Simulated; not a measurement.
**Nudged elastic band run: BBrClH$_{3}$**

The input (input.yaml):

```yaml
crystal:
  periodic: [false, false, false]
  atoms:
    - { symbol: B, position_ang: [0.008471, 0.316702, -0.124184] }
    - { symbol: H, position_ang: [0.107538, 0.71232, 0.994249] }
    - { symbol: H, position_ang: [0.940792, 0.00398, -0.793925] }
    - { symbol: Cl, position_ang: [-1.564623, 0.371885, -0.875032] }
    - { symbol: Br, position_ang: [0.112294, -2.447827, 1.050832] }
    - { symbol: H, position_ang: [-0.601572, -2.017061, 2.20226] }
basis:
  gaussian: { orbitals: def2-TZVP }
hamiltonian:
  xc: pbe0
  dispersion: d4
neb:
  order_check: false
  images: 4
  f_tol: 0.05
  max_iterations: 60
  climbing: false
  final_atoms:
    - { symbol: B, position_ang: [-0.0312379, -0.65754693, -0.63050384] }
    - { symbol: H, position_ang: [-0.30229932, 0.36679547, 2.46144129] }
    - { symbol: H, position_ang: [0.99013771, -0.06694691, -0.50727932] }
    - { symbol: Cl, position_ang: [-1.47647833, 0.18812218, -1.0622713] }
    - { symbol: Br, position_ang: [-0.04346458, -2.53482442, -0.35873128] }
    - { symbol: H, position_ang: [-0.13375759, -0.35560039, 2.55154445] }
  initial_path:
    images:
      - { positions_ang: [[0.008471, 0.316702, -0.124184], [0.107538, 0.71232, 0.994249], [0.940792, 0.00398, -0.793925], [-1.564623, 0.371885, -0.875032], [0.112294, -2.447827, 1.050832], [-0.601572, -2.017061, 2.20226]] }
      - { positions_ang: [[0.00180033, 0.19461791, -0.06995147], [0.06538695, 0.41712235, 1.21691495], [0.97175812, 0.01719044, -0.7123889], [-1.58882884, 0.22973091, -0.8881738], [-0.04440302, -2.35233253, 0.90959828], [-0.40281353, -1.56633007, 1.99820093]] }
      - { positions_ang: [[-0.00487035, 0.07253381, -0.01571894], [0.0232359, 0.1219247, 1.43958091], [1.00272423, 0.03040088, -0.63085279], [-1.61303468, 0.08757682, -0.9013156], [-0.20110005, -2.25683806, 0.76836457], [-0.20405505, -1.11559915, 1.79414186]] }
      - { positions_ang: [[-0.01281213, -0.12231598, -0.11698291], [-0.05873156, 0.05281979, 1.73301936], [1.01259338, 0.0162155, -0.57352366], [-1.59540575, 0.05082426, -0.93876346], [-0.23225176, -2.27423755, 0.48645191], [-0.11049217, -0.78330702, 1.86399875]] }
      - { positions_ang: [[-0.02202501, -0.38993146, -0.37374338], [-0.18051544, 0.20980763, 2.09723033], [1.00136554, -0.0253657, -0.54040149], [-1.53594204, 0.11947322, -1.00051738], [-0.13785817, -2.40453098, 0.06386032], [-0.12212488, -0.56945371, 2.2077716]] }
      - { positions_ang: [[-0.0312379, -0.65754693, -0.63050384], [-0.30229932, 0.36679547, 2.46144129], [0.99013771, -0.06694691, -0.50727932], [-1.47647833, 0.18812218, -1.0622713], [-0.04346458, -2.53482442, -0.35873128], [-0.13375759, -0.35560039, 2.55154445]] }
```

Run as:

```bash
$ dft run input.yaml --threads 4 --pin off --max-ram 5120MiB --backend cpu --events-out ev --progress --plain --runs-dir out
```

Output, in part (warnings, iteration lines, the closing report on the highest movable image, with atoms numbered from 0):

```
NEB end point (image 0): max|allowed force component| = 5.558e-3 eV/Å (the criterion of neb.relax_end_points is 1.000e-2)
NEB end point (image 5): max|allowed force component| = 2.343e-2 eV/Å (the criterion of neb.relax_end_points is 1.000e-2)
NEB iter   1: max|band force component| = 3.595e0 eV/Å  barrier→ = 1.6687 eV  barrier← = 2.2638 eV  Δτ_max = 0.2000 Å  (156 SCF iters)
NEB iter   2: max|band force component| = 1.790e0 eV/Å  barrier→ = 0.7957 eV  barrier← = 1.3908 eV  Δτ_max = 0.2000 Å  (138 SCF iters)
NEB iter   3: max|band force component| = 1.389e0 eV/Å  barrier→ = 0.5153 eV  barrier← = 1.1105 eV  Δτ_max = 0.2000 Å  (134 SCF iters)
NEB iter   4: max|band force component| = 9.475e-1 eV/Å  barrier→ = 0.4980 eV  barrier← = 1.0931 eV  Δτ_max = 0.0774 Å  (116 SCF iters)
NEB iter   5: max|band force component| = 4.823e-1 eV/Å  barrier→ = 0.4362 eV  barrier← = 1.0314 eV  Δτ_max = 0.2000 Å  (118 SCF iters)
NEB iter   6: max|band force component| = 1.174e0 eV/Å  barrier→ = 0.4255 eV  barrier← = 1.0206 eV  Δτ_max = 0.0992 Å  (125 SCF iters)
NEB iter   7: max|band force component| = 3.419e-1 eV/Å  barrier→ = 0.3930 eV  barrier← = 0.9881 eV  Δτ_max = 0.0505 Å  (119 SCF iters)
NEB iter   8: max|band force component| = 2.884e-1 eV/Å  barrier→ = 0.3718 eV  barrier← = 0.9670 eV  Δτ_max = 0.0314 Å  (120 SCF iters)
NEB iter   9: max|band force component| = 1.043e-1 eV/Å  barrier→ = 0.3773 eV  barrier← = 0.9724 eV  Δτ_max = 0.1919 Å  (123 SCF iters)
NEB iter  10: max|band force component| = 1.875e0 eV/Å  barrier→ = 0.3386 eV  barrier← = 0.9337 eV  Δτ_max = 0.1021 Å  (124 SCF iters)
NEB iter  11: max|band force component| = 5.116e-1 eV/Å  barrier→ = 0.3892 eV  barrier← = 0.9844 eV  Δτ_max = 0.1529 Å  (121 SCF iters)
NEB iter  12: max|band force component| = 5.352e-1 eV/Å  barrier→ = 0.3767 eV  barrier← = 0.9718 eV  Δτ_max = 0.0643 Å  (124 SCF iters)
NEB iter  13: max|band force component| = 8.581e-2 eV/Å  barrier→ = 0.3885 eV  barrier← = 0.9836 eV  Δτ_max = 0.0171 Å  (124 SCF iters)
NEB iter  14: max|band force component| = 6.672e-2 eV/Å  barrier→ = 0.3863 eV  barrier← = 0.9814 eV  Δτ_max = 0.0234 Å  (128 SCF iters)
NEB iter  15: max|band force component| = 1.706e-2 eV/Å  barrier→ = 0.3811 eV  barrier← = 0.9763 eV  Δτ_max = 0.0000 Å  (315 SCF iters)
Total energy: -83281.65473250 eV, -3060.5443610863 hartree
Atom 0 at    -0.077153    -0.030091     0.105532 Å, force     0.013356     0.297492    -0.008260 eV/Å
Atom 1 at    -0.095523     0.317971     1.284930 Å, force     0.006445     0.096208    -0.109396 eV/Å
Atom 2 at     0.983311    -0.118990    -0.412154 Å, force    -0.014535     0.061686    -0.125079 eV/Å
Atom 3 at    -1.569818     0.214002    -0.759959 Å, force    -0.003670     0.085941    -0.096971 eV/Å
Atom 4 at    -0.108957    -2.431255     0.848584 Å, force     0.030006    -0.090152     0.178962 eV/Å
Atom 5 at    -0.128961    -1.011637     1.387266 Å, force    -0.031602    -0.451175     0.160744 eV/Å
Dipole moment:     0.113762     0.038959     0.185023 e Å
```

It converged. No image climbed, so the highest image needn't sit at the top of the path. The orbitals stay closed-shell, which can raise the energy where a bond breaks towards radicals; this wasn't checked here.

Final band (atoms are numbered from 1 in the order of the input):

```csv
image,path coordinate (Å),energy (kJ/mol),B1–H2 (Å),Br5–H6 (Å),B1–Br5 (Å)
0,0.00,0.0,1.19,1.42,3.01
1,0.88,4.8,1.19,1.42,3.04
2,1.75,36.8,1.23,1.52,2.51
3,2.63,-10.8,1.64,2.28,1.99
4,3.50,-51.2,2.51,2.96,1.90
5,4.38,-57.4,3.27,3.64,1.90
```

The run took 92 s on 4 threads of Arm Neoverse V2, with other jobs on the host, peak memory 0.32 GiB.
